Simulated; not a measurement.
Ac LXXXVIII, 2 electrons, occupied as [He].

Calculated with a radial shooting solver on a logarithmic mesh with Libxc functionals: scalar-relativistic Kohn-Sham, PBE, spin-unpolarised, spherical densities, point nucleus.

Energy parts (eV):
total: -243049.28
kinetic: 319197.63
electron-nucleus: -564070.73
Hartree: 3661.12
exchange-correlation: -1837.29

Orbitals (lengths in bohr, moments of r in powers of bohr; r(max) is where P^2 peaks):
orbital  occ.  eigenvalue (eV)  <1/r>    r(max)
1s          2        -119940.4  116.5  0.008582

The highest occupied level is 1s at -119940 eV. The density falls to 0.001 e/bohr^3 at r = 0.11 bohr.

The run behind this took 0.03 s of wall time on one thread (processor not recorded).
